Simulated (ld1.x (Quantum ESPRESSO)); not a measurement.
**nitrogen (N): PAW pseudisation with PBE, non-relativistic reference atom.**

ld1.x (Quantum ESPRESSO) 7.5 was run on this input:

```
&input
   title='N', zed=7., rel=0, dft='PBE', iswitch=3,
   config='[He] 2s2 2p1 3d-2',
   nld=3, rlderiv=1.40, eminld=-6.0, emaxld=5.0, deld=0.02
 /
 &inputp
   pseudotype=3, lpaw=.true., tm=.true., lloc=-1, rcloc=1.30,
   nlcc=.true., new_core_ps=.true., rcore=0.45,
   which_augfun='BESSEL', rmatch_augfun=0.50,
   file_pseudopw='N.UPF', file_wfcaegen='ae.wfc', file_wfcncgen='nc.wfc', file_beta='beta', file_chi='chi', file_wfcusgen='us.wfc'
 /
6
2S  1  0   2.00   0.00  0.70  0.90  0.0
2S  1  0   0.00   0.45  0.70  0.90  0.0
2P  2  1   1.00   0.00  0.95  1.30  0.0
2P  2  1   0.00  -1.45  0.95  1.30  0.0
3D  3  2  -2.00   0.15  0.85  1.10  0.0
3D  3  2  -2.00   0.45  0.85  1.10  0.0
 &test
   configts(1)='2s2 2p1'
 /
```

Command:

```bash
ld1.x < N.in > N.out
```

Resulting log (shortened: banner, matrices, multipoles, cross overlaps and the repeated all-electron block are left out):

```
Program LD1 v.7.5
     --------------------------- All-electron run ----------------------------

     N

     atomic number is  7.00
     dft =PBE   lsd =0 sic =0 latt =0  beta=0.20 tr2=1.0E-14
     Exchange-correlation= PBE
                           (   1   4   3   4   0   0   0)
     mesh =1085 r(mesh) =  99.89202 a.u. xmin = -7.00 dx = 0.01250
     1 Ry =  13.60569312 eV

     n l     nl                  e(Ry)          e(Ha)          e(eV)
     1 0     1S 1( 2.00)       -31.1356       -15.5678      -423.6216
     2 0     2S 1( 2.00)        -3.6106        -1.8053       -49.1250
     2 1     2P 1( 1.00)        -2.7573        -1.3786       -37.5148

     final scf error:  1.4E-15 reached in  21 iterations

     Etot =    -105.722073 Ry,     -52.861037 Ha,   -1438.422084 eV

     Ekin =     105.488553 Ry,      52.744277 Ha,    1435.244882 eV
     Encl =    -236.450573 Ry,    -118.225287 Ha,   -3217.073939 eV
     Eh   =      36.656207 Ry,      18.328104 Ha,     498.733106 eV
     Exc  =     -11.416260 Ry,      -5.708130 Ha,    -155.326133 eV

     normalization and overlap integrals

     s(1S/1S) =  1.000000  <r> =   0.2296  <r2> =    0.0712  r(max) =   0.1483
     s(2S/2S) =  1.000000  <r> =   1.1719  <r2> =    1.6262  r(max) =   0.9551
     s(2P/2P) =  1.000000  <r> =   1.1383  <r2> =    1.6047  r(max) =   0.8642

     ------------------------ End of All-electron run ------------------------

     --------------------- Generating PAW atomic setup --------------------

      Generating local potential from pseudized AE potential:
      Matching radius rcloc =   1.3000

      Local pseudo, rcloc= 1.289 Estimated cut-off energy=    13.80 Ry

      Computing core charge for nlcc:

       r > 0.45 : true rho core
      Core charge pseudized with two Bessel functions
      Integrated core pseudo-charge :   1.12
      Wfc-us  2S rcutus= 0.909  Estimated cut-off energy=    53.08 Ry
      Wfc-us  2S rcutus= 0.909  Estimated cut-off energy=    60.54 Ry
      Wfc-us  2P rcutus= 1.289  Estimated cut-off energy=    47.07 Ry
      Wfc-us  2P rcutus= 1.289  Estimated cut-off energy=    53.68 Ry
      Wfc-us  3D rcutus= 1.110  Estimated cut-off energy=    84.84 Ry
      Wfc-us  3D rcutus= 1.110  Estimated cut-off energy=    85.15 Ry

     Required augmentation: BESSEL   radius:    0.500000
     Suggested rho cutoff for augmentation: 389.48 Ry

     Estimated PAW energy =  -24.477556 Ryd

     ------------------- End of pseudopotential generation -------------------

     Computing logarithmic derivative in   1.39844
     Computing logarithmic derivative in   1.39844
     Computing the partial wave expansion
     R is outside the sphere for l=    0 j= 0.00
     R is outside the sphere for l=    0 j= 0.00
     R is outside the sphere for l=    1 j= 0.00
     R is outside the sphere for l=    1 j= 0.00
     R is outside the sphere for l=    2 j= 0.00
     R is outside the sphere for l=    2 j= 0.00

     ---------------------- Testing the pseudopotential ----------------------

     N

     atomic number is  7.00   valence charge is  5.00
     dft = SLA  PW   PBX  PBC   lsd =0 sic =0 latt =0  beta=0.20 tr2=1.0E-14
     mesh =1085 r(mesh) =  99.89202 xmin = -7.00 dx = 0.01250

     n l     nl             e AE (Ry)        e PS (Ry)    De AE-PS (Ry)
     1 0     2S   1( 2.00)       -3.61062       -3.61062        0.00000
     2 1     2P   1( 1.00)       -2.75729       -2.75729        0.00000

     eps = 7.9E-23  iter =  1

     Etot =    -105.722073 Ry,     -52.861037 Ha,   -1438.422084 eV
     Etotps =   -24.477556 Ry,     -12.238778 Ha,    -333.034109 eV

     Ekin =      17.299497 Ry,       8.649749 Ha,     235.371652 eV
     Encl =     -37.393940 Ry,     -18.696970 Ha,    -508.770468 eV
     Ehrt =       7.033147 Ry,       3.516573 Ha,      95.690840 eV
     Ecxc =     -11.416260 Ry,      -5.708130 Ha,    -155.326133 eV
     (Ecc =      -2.875827 Ry,      -1.437914 Ha,     -39.127624 eV)

     ---------------------- End of pseudopotential test ----------------------
```

Generation and configuration tests took about 2.5 s on one core of a shared server CPU.
